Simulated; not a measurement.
Geometry optimisation, DFT PBE-D3(BJ), scalar-relativistic, plane waves, PAW.

input.yaml

```yaml
accuracy: low
crystal:
  lattice:
    - [5.677411, 0.0, 0.0]
    - [0.0, 5.677411, 0.0]
    - [0.0, 0.0, 5.677411]
  atoms:
    - { symbol: O, position: [0.7984317, 1.0120817, 1.0115544] }
    - { symbol: H, position: [0.9540362, 1.0815163, 1.0031662] }
    - { symbol: H, position: [0.8257785, 0.8460199, 0.9836277] }
    - { symbol: O, position: [0.8306991, 0.2650916, 0.4166937] }
    - { symbol: H, position: [0.997867, 0.2603727, 0.4504116] }
    - { symbol: H, position: [0.7776416, 0.1061387, 0.4486804] }
    - { symbol: O, position: [0.2016502, 0.6977214, 0.7303623] }
    - { symbol: H, position: [0.1716327, 0.836177, 0.6353187] }
    - { symbol: H, position: [0.1841464, 0.5679831, 0.6209737] }
    - { symbol: O, position: [0.5876073, 0.5302794, 0.1260471] }
    - { symbol: H, position: [0.5936567, 0.6684947, 0.0262261] }
    - { symbol: H, position: [0.5681399, 0.4010191, 0.0164247] }
    - { symbol: O, position: [0.0650573, 0.7444045, 0.3211636] }
    - { symbol: C, position: [0.2366614, 0.9089753, 0.3283] }
    - { symbol: O, position: [0.4457446, 0.8692554, 0.3106695] }
    - { symbol: H, position: [0.1450665, 0.5929522, 0.299486] }
    - { symbol: H, position: [0.1573725, 1.0833608, 0.352445] }
basis:
  ecutwfc: 420.0
kpoints:
  mp_grid: { grid: [1, 1, 1] }
hamiltonian:
  xc: pbe
  dispersion: d3bj
scf:
  occupations: { method: fermi_dirac, width: 0.02 }
  lower_state_search: "off"
relax:
  f_tol: 0.3
  max_steps: 15
  adjacent_minimum: "off"
```

Command:

```bash
$ dft run input.yaml --threads 1 --pin off --max-ram 3072MiB --backend cpu --events-out ev --progress --plain --runs-dir out
```

Where does it end, and by what steps?

It did not converge within its limit. Limits of this set-up: coarse k mesh, low accuracy level. After 14 steps the energy has fallen by 4.030 eV; H16 moved furthest, 1.63 Å.

| step | energy less start (eV) | largest force component (eV/Å) | accepted |
| --- | --- | --- | --- |
| 0 | 0.0000 | 1.755 | yes |
| 1 | -1.0800 | 0.919 | yes |
| 2 | -1.5082 | 2.140 | yes |
| 3 | -1.8255 | 1.788 | yes |
| 4 | -2.0903 | 1.497 | yes |
| 5 | -2.3734 | 1.814 | yes |
| 6 | -2.6931 | 1.095 | yes |
| 7 | -2.9323 | 1.301 | yes |
| 8 | -3.1430 | 0.987 | yes |
| 9 | -3.3062 | 0.994 | yes |
| 10 | -3.5094 | 0.853 | yes |
| 11 | -3.6754 | 0.839 | yes |
| 12 | -3.8280 | 0.592 | yes |
| 13 | -3.9309 | 0.801 | yes |
| 14 | -4.0297 | 0.559 | yes |

```xyz
17
Lattice="5.6774 0.0000 0.0000 0.0000 5.6774 0.0000 0.0000 0.0000 5.6774" Properties=species:S:1:pos:R:3
O 4.862 5.255 5.080
H 5.086 5.483 6.002
H 4.168 4.545 5.192
O 5.029 1.540 3.150
H 4.926 0.857 3.861
H 4.249 1.373 2.566
O 0.991 3.358 4.220
H 0.409 4.093 4.536
H 0.365 2.767 3.689
O 3.084 3.244 -0.019
H 2.330 3.137 -0.692
H 3.400 2.348 0.195
O 1.410 4.629 1.450
C 1.888 5.813 1.775
O 3.052 6.179 1.603
H 2.151 4.048 1.049
H 1.093 6.461 2.225
```

Run time: 16 s on 1 thread of Arm Neoverse V2, with other jobs on the host, peak memory 0.3 GiB.
